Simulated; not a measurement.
Reactions of `NB(N)CO`.

Calculated with an electronic-structure code (gas phase, PBE0-D4/def2-TZVP geometries, no zero-point term in ΔE). CCSD(T)/CBS adds triple-zeta CCSD(T) − MP2 to the extrapolated MP2 energy (def2 sets, frozen cores). This one scheme is used for every species. DFT in def2-TZVPP. B3LYP here is the variant with VWN-RPA as its local correlation; programs differ in this. Triplets are unrestricted, without spin–orbit coupling. Elements past krypton have def2 core potentials. For Br, Ga, Se, Zr outer-core shells are correlated without core-valence functions, which leaves a few kJ/mol of doubt a bond. Scalar relativity is left out up to krypton. One conformer a species, not always the lowest.

| reaction | B3LYP-D4 (kJ/mol) | CCSD(T)/CBS(def2) (kJ/mol) |
| --- | --- | --- |
| `NB(N)CO` → `NBOCN` | 17 | 19 |
| `NB(N)CO` + H₂Se → `NB([SeH])CO` + NH₃ | 29 | 21 |
| `NB(N)CO` + `[NH2][Zr]([OH])([F])[F]` → `NB(O)CO` + `[NH2][Zr]([NH2])([F])[F]` | 49 | 48 |
| `NB(N)CO` → `COB(N)N` | -108 | -106 |
| `NB(N)CO` + HBr → `NB(N)Br` + CH₃OH | -82 | -85 |
| `NB(N)CO` + HCl → `NB(Cl)CO` + NH₃ | -6 | -8 |
| `NB(N)CO` → `[CH2]` (triplet) + `NB(N)O` | 274 | 276 |
| `NB(N)CO` + `COC(C)C` → `CC(C)OB(N)N` + `CCO` | -156 | -160 |
| `NB(N)CO` → `NCB(N)O` | -49 | -52 |
| `NB(N)CO` + `[CH3][Ga]([CH3])[SeH]` → `NB([SeH])CO` + `[CH3][Ga]([CH3])[NH2]` | 100 | 90 |

Largest T1 diagnostic: 0.017, for `[NH2][Zr]([OH])([F])[F]`.

Wall-clock times of runs on species here (2 to 18 atoms): PBE0-D4/def2-TZVPP single point (22 runs), 0.2 to 10 s each on 2 to 4 threads, plus one NVIDIA H100 GPU for one of the runs; CCSD(T)/def2-TZVPP single point (22 runs), 0.25 s to 14 min each on 2 to 4 threads, plus one NVIDIA H100 GPU for 3 of the runs. They ran on various AMD EPYC and Arm Neoverse processors (where recorded). Some hosts and some GPUs were shared with other jobs. The program was a development build.
